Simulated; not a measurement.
Reactions of C4H6O (`C=C(C)C=O`).

Computed with an electronic-structure code on PBE0-D4/def2-TZVP structures; ΔE is electronic, products minus reactants. CBS: MP2 limit from def2 TZ/QZ plus the TZ coupled-cluster correction, frozen cores. This one scheme is used for every species. DFT in def2-TZVPP. For Ge outer-core shells are correlated without core-valence functions, which leaves a few kJ/mol of doubt a bond. Scalar relativity is left out up to krypton. Each species was taken in one conformer, which may not be the lowest.

| reaction | ωB97X-V (kJ/mol) | B2PLYP (kJ/mol) |
| --- | --- | --- |
| `C=C(C)C=O` → `C=C/C=C\O` | 51 | 45 |
| `C=C(C)C=O` → `C=CC(=C)O` | 42 | 39 |
| `C=C(C)C=O` → `C1=CCOC1` | 28 | 48 |
| `C=C(C)C=O` + GeH₄ → `C=[C]([GeH3])C=O` + CH₄ | -18 | -21 |
| `C=C(C)C=O` + `[NH2][AlH][OH]` → `[NH2][Al]([OH])[CH]=O` + `C=CC` | 37 | 36 |
| `C=C(C)C=O` + `[OH][AlH2]` → `O=[CH][AlH][OH]` + `C=CC` | 38 | 36 |
| `C=C(C)C=O` → `C=C=CCO` | 122 | 121 |
| `C=C(C)C=O` + `CC` → `C=C(C=O)CC` + CH₄ | -6 | -5 |
| `C=C(C)C=O` → `C1=COCC1` | 14 | 33 |
| `C=C(C)C=O` + `BN` → `BNC(=C)C` + `C=O` | 53 | 56 |

Give the CCSD(T)/CBS values in the same order. (Estimate.)

The calculation gave: 42, 33, 36, -25, 34, 35, 117, -8, 22, 53 kJ/mol.

Largest T1 diagnostic: 0.015, for `O=[CH][AlH][OH]`.

Wall-clock times of runs on species here (4 to 14 atoms): PBE0-D4/def2-TZVPP single point (19 runs), 0.25 to 4 s each; PBE0-D4/def2-TZVP vibrational analysis (15 runs), 1.7 s to 3.5 min each. They ran on 2 to 4 threads of various AMD EPYC, Arm Neoverse and Intel Xeon processors (where recorded). Some hosts were shared, so the times are rough. The program was a development build.
